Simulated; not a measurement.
Input:

Input:
```yaml
crystal:
  periodic: [false, false, false]
  atoms:
    - {symbol: C, position_ang: [1.24889928, 0.11989250, 0.43704499]}
    - {symbol: C, position_ang: [0.09848013, 0.00945395, 0.03446254]}
    - {symbol: C, position_ang: [-1.16217014, -0.11156663, -0.40669463]}
    - {symbol: H, position_ang: [2.25840526, 0.21680359, 0.79031569]}
    - {symbol: H, position_ang: [-1.65635077, 0.71686991, -0.91200534]}
    - {symbol: H, position_ang: [-1.71331014, -1.04035242, -0.26718776]}
basis:
  gaussian:
    orbitals: def2-TZVPD
hamiltonian:
  xc: {name: r2SCAN0}
total_charge: 1
output: {forces: true}
```

**Question.** Predict the final energy.

**Answer.** -115.63284 Eh (r2SCAN0/def2-TZVPD). The basis has 138 functions.
